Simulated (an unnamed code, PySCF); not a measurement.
# One recipe, two programs

Each step was found twice, by two independent programs: unnamed code (Cholesky-factored integrals) and PySCF 2.14 (density fitting with its default auxiliary sets, JK sets also for MP2 and CCSD(T)), each with its own PBE0-D4/def2-TZVP structures. Gas-phase electronic energies, without zero-point energy, by CCSD(T) at an estimated basis limit (MP2 extrapolated from triple and quadruple zeta, plus CCSD(T) − MP2 in triple zeta); def2-TZVPP and QZVPP, frozen cores, on PBE0-D4/def2-TZVP structures. Extrapolation: Hartree–Fock as exp(−7.88 √X), correlation as X^−2.97. Barriers and step energies count from each program's own start structure, in kJ/mol.

| step | barrier, the unnamed code | barrier, PySCF | step energy, the unnamed code | step energy, PySCF |
| --- | --- | --- | --- | --- |
| BHF₂ ([F][BH][F]) + CH₄O ([CH3][OH]) → CH₃BF₂O ([CH3][O][B]([F])[F]) + H₂ | 130.3 | 129.8 | -69.1 | -67.6 |
| GeH₄O ([OH][GeH3]) + HBr → GeH₃Br ([GeH3][Br]) + H₂O | 53.2 | 52.4 | -54.6 | -54.9 |
| BH₂F ([BH2][F]) + SiH₄ → BSiH₅ ([BH2][SiH3]) + HF | 221.2 | 218.4 | 154.7 | 152.4 |
| BH₂ClO ([OH][BH][Cl]) → BClO + H₂ | 266.2 | 265.7 | 104.6 | 105.7 |
| AlH₃ + H₂O → AlH₃O ([OH][AlH2]) + H₂ | 68.1 | 67.6 | -43.7 | -43.6 |

(1) Where do the two programs differ most in the barrier, and how do such differences compare with 1 kcal/mol (0.043 eV)?

T1 diagnostic: at most 0.017. The filled d shells of Br, Ge are correlated in sets not built for that, so values that involve them are less sure.

Results:

(1) For BH₂F ([BH2][F]) + SiH₄ → BSiH₅ ([BH2][SiH3]) + HF, by 2.7 kJ/mol. All differences lie under 1 kcal/mol.

Labels in which every atom is bracketed show which atoms are joined, not bond orders.

Wall-clock times with 5 to 10 atoms in the input, where recorded: CCSD(T)/def2-TZVPP in the unnamed code (15 runs), 3.4 s to 2.5 min each on 2 to 4 threads. They ran on various AMD EPYC, Arm Neoverse and Intel Xeon processors (where recorded). Some hosts were shared with other jobs. The unnamed code was a development build.
